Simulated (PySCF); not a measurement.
Compound: Br2Cl2Si.
Geometry (PBE0-D3(BJ)/def2-TZVP, Å), atoms numbered from 1 in this order:
```
atom  x, y, z in Å
Cl1   -0.2729    1.8744   -0.7567
Si2   -0.0124    0.0162    0.0058
Cl3   -1.1708   -0.1925    1.6551
Br4    2.0897   -0.2595    0.5511
Br5   -0.5999   -1.4705   -1.4908
```

Computed at PBE0/pcSseg-2 (PySCF, non-relativistic), with Q(35Cl) = −0.0817 b, Q(79Br) = 0.313 b: Cl1, 35Cl (I = 3/2): χzz = -44.01 MHz, η = 0.001; Br4, 79Br (I = 3/2): χzz = 361.9 MHz, η = 0.002.

(1) Where would the pure quadrupole (NQR) lines of 35Cl at Cl1 fall for the rigid, isolated species?

(2) Find the zero-field quadrupole resonance frequencies of 79Br at Br4.

(3) Apply the simplest Townes–Dailey estimate (no s hybridisation, no π bonding), ionic character = 1 − χzz/χ0, where χ0 is the coupling for one missing p electron along the bond: 769.76 MHz for 79Br and −109.74 MHz for 35Cl.

Answers

(1) From ν = (|χ|/2)√(1 + η²/3): ν = 22.01 MHz (silicon-bound chlorine). For 37Cl the ratio of quadrupole moments, 0.7881, gives 17.34 MHz.

(2) From ν = (|χ|/2)√(1 + η²/3): ν = 180.9 MHz (bromine bonded to Si). For 81Br the ratio of quadrupole moments, 0.8354, gives 151.2 MHz.

(3) Cl1 on Si2: 1 − (-44.01)/(-109.74) = 0.60; Br4 on Si2: 1 − (361.9)/(769.76) = 0.53. In this model a purely covalent bond gives χ0 and a free halide ion gives zero; s hybridisation or π bonding, where present, is counted here as ionic character.

In a crystal, neighbours and librations shift these lines. Geometry: PBE0-D3(BJ)/def2-TZVP; no solvent, vibrations or thermal averaging. The calculation is non-relativistic, for bromine too.

Run time: the PBE0/pcSseg-2 NMR shielding run behind this (5 atoms in its input) took 65 s of wall time on one thread of Arm Neoverse N1, with a peak memory of 1.2 GiB. The host was shared, so the time is rough.
